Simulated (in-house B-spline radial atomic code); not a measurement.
Orbital energies and mean radii along the 70-electron series, configuration [Xe] 4f14 5d2. The effective charge is n√(-2ε), a non-relativistic measure. Computed with an all-electron radial atomic-structure program (B-spline basis): non-relativistic Hartree-Fock, average of the configuration, point nuclei.

This level leaves out relativity, spin-orbit splitting included, which matters for heavy ions.

```csv
ion,Z,energy of 4p (Eh),mean radius of 4p (bohr),energy of 5s (Eh),mean radius of 5s (bohr),energy of 5d (Eh),mean radius of 5d (bohr),energy of 5p (Eh),mean radius of 5p (bohr),effective charge of 4p
Db35+,105,-97.623,0.30072,-50.461,0.56441,-42.305,0.58696,-47.359,0.57273,55.892
Sg36+,106,?,?,?,?,?,?,?,?,?
Bh37+,107,?,?,?,?,?,?,?,?,?
Hs38+,108,-108.7,0.28943,-57.052,0.53882,-48.373,0.55652,-53.758,0.54563,58.979
Mt39+,109,-112.53,0.28585,-59.331,0.53082,-50.478,0.54711,-55.973,0.53718,60.007
```

Task: Fill in the row of Sg36+.

Result: energy of 4p (Eh): -101.25; mean radius of 4p (bohr): 0.29687; energy of 5s (Eh): -52.617; mean radius of 5s (bohr): 0.5556; energy of 5d (Eh): -44.287; mean radius of 5d (bohr): 0.57642; energy of 5p (Eh): -49.451; mean radius of 5p (bohr): 0.56338; effective charge of 4p: 56.922.

Task: Fill in the row of Bh37+.

Result: energy of 4p (Eh): -104.95; mean radius of 4p (bohr): 0.2931; energy of 5s (Eh): -54.814; mean radius of 5s (bohr): 0.54707; energy of 5d (Eh): -46.309; mean radius of 5d (bohr): 0.56629; energy of 5p (Eh): -51.584; mean radius of 5p (bohr): 0.55436; effective charge of 4p: 57.951.

Task: How does the screening of 4p change?

Result: Z less the effective charge goes from 49.11 at Z = 105 to 48.99 at Z = 109.

Cost: 5 timed runs behind this took 0.11 to 0.25 s of wall time each (median 0.11 s), on one thread (processor not recorded).
